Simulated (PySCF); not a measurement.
Match each property card to its molecule.

Structures:
1. `c1cpc(C2CC2)cp1` (C7H8P2)
2. `[Li][C]#CC#N` (C3LiN)
3. `PBP` (BH5P2)
4. `CN[SiH2]F` (CH6FNSi)
5. `CC[O][Ti]([Cl])([Cl])[Cl]` (C2H5Cl3OTi)
6. `C=C(C)[C]1=CC=[CH][GeH2]1` (C7H10Ge)

Card P (geometry PBE0-D3(BJ)/def2-SVP):
- Rotational constants A, B, C: 1.172, 0.781, 0.756 GHz
- Static isotropic polarisability (CAM-B3LYP/def2-SVPD): 109.6 au
- 13C chemical shifts (computed TMS as zero) by class (GIAO B3LYP/pcSseg-1 (pcSseg-2 on Ti)): 86.4 (1 C), 21.8 (1 C) ppm
- Lowest triplet excitation (Tamm–Dancoff) (TDA CAM-B3LYP/def2-SVPD): 4.36 eV
- Strongest line among the 15 lowest singlet transitions (TDDFT CAM-B3LYP/def2-SVPD): S6 at 4.92 eV (252 nm, f = 0.034)
- Core binding energies (ΔSCF SCAN, pcX-2 on the ionised atom (unc-x2c-TZVPall on a metal), pcseg-1 elsewhere, spin-free X2C, 2p3/2 from a spin–orbit splitting computed afterwards within the 2p shell): Cl2p3/2 205.5 (×3), C1s 291.3, C1s 293.1, Ti2p3/2 463.8, O1s 538.6, Cl1s 2828.1 (×3) eV
- Dipole moment (CAM-B3LYP/def2-SVPD): 3.98 D

Card Q (geometry PBE0-D3(BJ)/def2-SVP):
- Rotational constant B (linear): 2.569 GHz
- Static isotropic polarisability (CAM-B3LYP/def2-SVPD): 50.0 au
- HOMO energy (CAM-B3LYP/def2-SVPD): -8.37 eV
- 13C chemical shifts (computed TMS as zero) by class (GIAO CAM-B3LYP/pcSseg-2): 137.3 (1 C), 116.7 (1 C), 89.2 (1 C) ppm
- Lowest triplet excitation (Tamm–Dancoff) (TDA CAM-B3LYP/def2-SVPD): 3.79 eV

Card R (geometry PBE0-D3(BJ)/def2-SVP):
* Rotational constants A, B, C: 27.845, 2.673, 2.508 GHz
* Static isotropic polarisability (CAM-B3LYP/def2-SVPD): 73.0 au
* Isotropic shieldings of nuclei other than C and H, by class (GIAO KT2/pcSseg-2): 11 (1 B), 483 (2 P) ppm
* Dipole moment (CAM-B3LYP/def2-SVPD): 0.14 D
* Lowest singlet excitation (TDDFT CAM-B3LYP/def2-SVPD): 4.91 eV (252 nm, f = 0.020)
* HOMO energy (CAM-B3LYP/def2-SVPD): -8.56 eV
* Vertical ionisation energy (ΔSCF CAM-B3LYP/def2-SVPD): 9.42 eV

Card S (geometry PBE0-D3(BJ)/def2-SVP):
- Rotational constants A, B, C: 2.485, 0.835, 0.657 GHz
- Static isotropic polarisability (CAM-B3LYP/def2-SVPD): 131.4 au
- HOMO energy (CAM-B3LYP/def2-SVPD): -7.79 eV
- Lowest singlet excitation (TDDFT CAM-B3LYP/def2-SVPD): 4.10 eV (302 nm, f = 0.057)
- Strongest line among the 10 lowest singlet transitions (TDDFT CAM-B3LYP/def2-SVPD): S9 at 6.04 eV (205 nm, f = 0.417)

Card T (geometry PBE0-D3(BJ)/def2-SVP):
* Rotational constants A, B, C: 18.306, 3.046, 2.741 GHz
* Static isotropic polarisability (CAM-B3LYP/def2-SVPD): 47.4 au
* HOMO energy (CAM-B3LYP/def2-SVPD): -8.38 eV
* Strongest line among the 10 lowest singlet transitions (TDDFT CAM-B3LYP/def2-SVPD): S7 at 8.54 eV (145 nm, f = 0.109)
* 13C chemical shifts (computed TMS as zero) by class (GIAO PBE0/pcSseg-1): 25.7 (1 C) ppm

Card U (geometry PBE0-D3(BJ)/def2-SVP):
- Rotational constants A, B, C: 2.507, 1.128, 0.790 GHz
- Static isotropic polarisability (CAM-B3LYP/def2-SVPD): 115.4 au
- Strongest line among the 6 lowest singlet transitions (TDDFT CAM-B3LYP/def2-SVPD): S1 at 4.00 eV (310 nm, f = 0.213)
- Dipole moment (CAM-B3LYP/def2-SVPD): 0.67 D
- Point group: Cs
- Lowest singlet excitation (TDDFT CAM-B3LYP/def2-SVPD): 4.00 eV (310 nm, f = 0.213)

All species are isolated and taken at one optimised geometry, non-relativistic unless stated. Electronic properties by PySCF. Metal 2p energies of this one-determinant scheme are less reliable than its 1s energies. NMR classes are plain means over equivalent atoms (diastereotopic ones count apart unless rotation or inversion swaps them), as if these changed places fast.

Q: Which card belongs to which structure?

A: P = 5, Q = 2, R = 3, S = 1, T = 4, U = 6. What ties each card to its structure:
- 1 (card S), C7H8P2, monoisotopic mass 154.0 u, 9 heavy atoms: an asymmetric top with C = 0.657 GHz, the lowest such constant on the cards; polarisability 131.4 au for 80 electrons, the largest shown.
- 2 (card Q), C3LiN, monoisotopic mass 57.0 u, 5 heavy atoms: 3 C in 3 classes; the least shielded carbon (137.3 ppm) is an alkyne carbon; a linear rotor with B = 2.569 GHz; polarisability 50.0 au for 28 electrons.
- 3 (card R), BH5P2, monoisotopic mass 78.0 u, 3 heavy atoms: an asymmetric top with C = 2.508 GHz; polarisability 73.0 au for 40 electrons; dipole 0.14 D.
- 4 (card T), CH6FNSi, monoisotopic mass 79.0 u, 4 heavy atoms: 1 C in 1 class; an asymmetric top with C = 2.741 GHz, the highest such constant on the cards; polarisability 47.4 au for 42 electrons, the smallest shown.
- 5 (card P), C2H5Cl3OTi, monoisotopic mass 197.9 u, 7 heavy atoms: 2 C in 2 classes; core lines of C, Cl, O and Ti; the least shielded carbon (86.4 ppm) is a carbon bonded to C, O and 2 H; an asymmetric top with C = 0.756 GHz; polarisability 109.6 au for 98 electrons; dipole 3.98 D.
- 6 (card U), C7H10Ge, monoisotopic mass 168.0 u, 8 heavy atoms: point group Cs; an asymmetric top with C = 0.790 GHz; polarisability 115.4 au for 84 electrons; dipole 0.67 D.

Time and hardware: 17 timed runs behind this (inputs of 5 to 18 atoms) took 5.8 s to 4.6 min of wall time each (median 24 s), on one thread of Arm Neoverse V1 (where recorded). Of these: PBE0/pcSseg-1 NMR shielding (10 atoms), 5.8 s; KT2/pcSseg-2 NMR shielding (8 atoms), 14 s; CAM-B3LYP/pcSseg-2 NMR shielding (5 atoms), 15 s; B3LYP/pcSseg-1 Ti:pcSseg-2 NMR shielding (12 atoms), 42 s; PBE0-D3(BJ)/def2-SVP geometry optimisation (6 runs, 5 to 18 atoms), 8.3 s to 3.7 min each; TDDFT CAM-B3LYP/def2-SVPD (6 runs, 5 to 18 atoms), 18 s to 4.6 min each. The times give a sense of scale, and aren't a controlled comparison. Some hosts were shared with other jobs.
